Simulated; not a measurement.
In (SMILES [In+]), charge +1, singlet (all electrons, no relativity); CAM-B3LYP/3-21G.

A correct input:

Here is a job for the program.
Input:
```yaml
crystal:
  periodic: [false, false, false]
  atoms:
    - {symbol: In, position_ang: [0.00000000, 0.00000000, 0.00000000]}
basis:
  gaussian:
    orbitals: 3-21G.json
hamiltonian:
  xc: cam_b3lyp
total_charge: 1
```
The basis file holds 3-21G in the JSON format of the Basis Set Exchange.

It converges to -5717.56341 Eh.

Edit:
Input:
```diff
   gaussian:
-    orbitals: 3-21G.json
+  orbitals: 3-21G.json
 hamiltonian:
```

Q: Predict the outcome of the edited job.

A: The block under gaussian lost its indent. The program stops before any SCF cycle: `Error: YAML parse error: error: line 6 column 11: 'gaussian:' is empty; name the basis at 'orbitals', or remove the key`.

Edit:
```diff
 total_charge: 1
+accuracy: tight
```

Q: What happens when this is run?

A: accuracy has a value that isn't offered. The program stops before any SCF cycle: `Error: YAML parse error: error: line 11 column 1: unknown variant 'tight', expected one of low, medium, high`.

Edit:
Input:
```diff
 hamiltonian:
-  xc: cam_b3lyp
+  xc: cam_bl3yp
 total_charge: 1
```

Q: What happens when this is run?

A: The functional is misspelt as cam_bl3yp. The program stops before any SCF cycle: `Error: YAML parse error: error: line 9 column 7: hamiltonian.xc: unknown variant 'cam_bl3yp', expected one of 'lda', 'lda-pw', 'pw92', 'pbe', 'pbesol', 'rpbe', 'revpbe', 'blyp', 'pbe0', 'revpbe0', 'b3lyp', 'b3lyp5', 'hse06', 'wpbeh', 'hiss', 'lc_wpbe', ...`. The name should read cam_b3lyp.
